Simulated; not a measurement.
In(CNMe)H3 (C2H6InN), relaxed as a singlet with RKS r2SCAN-D4/def2-SVP, starting from the GFN1-xTB geometry. Force threshold 0.02 eV/Å.

In the def2 sets In takes a core potential; there is no spin–orbit coupling.

Start:

```xyz
10

In    1.538   -1.890    0.953
C     0.148   -0.174    0.090
N    -0.536    0.659   -0.333
C    -1.367    1.680   -0.849
H    -0.839    2.632   -0.794
H    -2.281    1.729   -0.257
H    -1.611    1.453   -1.887
H     0.436   -3.170    0.705
H     1.693   -1.241    2.525
H     2.819   -1.679   -0.154
```

Estimate the energy that the relaxation releases and the steps that it takes.

0.7 kcal/mol, in 5 steps; 9.5 s on 4 threads of Arm Neoverse V2 on a shared host. No frequencies were taken in this run, so the end may be a saddle point.

Does the start keep its bonding and symmetry?

By distances, no bond broke or formed. The bond that changes most is In1–H10, from 1.71 to 1.74 Å (atoms count from 1). Point group C3v at the start, C3v at the end, both within 0.05 Å; within 0.015 Å the end is C3.

Predict the relaxed structure.


```xyz
10

In    1.5492   -1.9053    0.9622
C     0.1416   -0.1703    0.0870
N    -0.5463    0.6717   -0.3395
C    -1.3754    1.6913   -0.8542
H    -0.8508    2.6563   -0.8026
H    -2.3009    1.7494   -0.2634
H    -1.6270    1.4706   -1.9016
H     0.4366   -3.2169    0.7107
H     1.7148   -1.2496    2.5634
H     2.8582   -1.6971   -0.1621
```
Bond lengths: 2 × C–N 1.17 to 1.41 Å; 1 × C–In 2.40 Å; 3 × H–In 1.74 Å; 3 × C–H 1.10 Å.
